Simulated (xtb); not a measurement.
Species: HF$_{3}$Si, SMILES `F[SiH](F)F` (charge 0, multiplicity 1).

### Question
Give a relaxed geometry from GFN2-xTB (xtb 6.7.1).

### Answer
Trifluorosilane has a single conformer; this is the end point of the relaxation.
Z-matrix (Å, degrees):
```
Si
F 1 1.5802
F 1 1.5802 2 105.41
F 1 1.5802 2 105.41 3 -111.21
H 1 1.4278 2 113.28 4 -124.40
```
